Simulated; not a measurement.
## Two structures, one formula

The two ends of one reaction step of CH$_{6}$BFO, singlet (PBE0-D4/def2-TZVP).

A:

| atom | x (Å) | y (Å) | z (Å) |
| --- | --- | --- | --- |
| B1 | 0.0213 | -1.3443 | -0.2299 |
| F2 | 0.3218 | -1.0314 | -1.5433 |
| H3 | -1.1598 | -1.4551 | 0.0045 |
| H4 | 0.7809 | -2.1341 | 0.2832 |
| H5 | 1.3554 | 0.1791 | 0.5206 |
| O6 | 0.4030 | 0.0488 | 0.5997 |
| C7 | -0.2931 | 1.2289 | 0.1636 |
| H8 | 0.0185 | 2.0710 | 0.7806 |
| H9 | -1.3497 | 1.0218 | 0.3134 |
| H10 | -0.0983 | 1.4153 | -0.8922 |

B:

```xyz
10
angstrom
B -0.6437 -1.3264 -0.0372
F 2.7225 -0.0536 -0.2195
H -1.8341 -1.2285 0.0647
H -0.0670 -2.3644 -0.1524
H 1.7957 -0.1917 -0.1557
O 0.1170 -0.2138 -0.0242
C -0.4279 1.0951 0.1068
H -0.1422 1.6780 -0.7690
H -0.0053 1.5580 0.9988
H -1.5151 1.0472 0.1878
```

Program: an electronic-structure code. Basis: def2-TZVPP. Cores are frozen in the correlated methods. B3LYP uses VWN-RPA correlation.

(1) Which structure is lower at CCSD(T), and by how much? (To be estimated.)

T1 diagnostic: at most 0.013.

## Answers

(1) By the calculation: A, by 0.188 eV (electronic energy, against the other). By their contacts, A is CH₆BFO ([CH3][OH][BH2][F]) and B is a complex of CH₅BO ([BH2][O][CH3]) + HF.

All methods give the same order:

| method | E(B) − E(A) (eV) |
| --- | --- |
| SPW92 | 0.353 |
| PBE-D4 | 0.166 |
| BLYP-D4 | 0.064 |
| r2SCAN-D4 | 0.249 |
| B97M-V | 0.247 |
| PBE0-D4 | 0.203 |
| B3LYP-D4 | 0.112 |
| r2SCAN0-D4 | 0.257 |
| BHLYP-D4 | 0.160 |
| CAM-B3LYP-D4 | 0.171 |
| wB97X-V | 0.215 |
| wB97M-V | 0.221 |
| B2PLYP | 0.129 |
| PBE-QIDH | 0.223 |
| RPA on PBE | 0.182 |
| HF | 0.071 |
| MP2 | 0.179 |
| CCSD | 0.180 |
| CCSD(T) | 0.188 |

Labels in which every atom is bracketed show which atoms are joined, not bond orders.

For scale, one of the runs: CCSD(T)/def2-TZVPP, 208 basis functions, launched by `dft run in.yaml --threads 4 --pin off --events-out ev --progress --plain --max-ram 9574MiB`. The run took 43 s on 4 CPU threads of an AMD EPYC 7R43 (shared host), with 3.1 GiB of host memory at its peak.
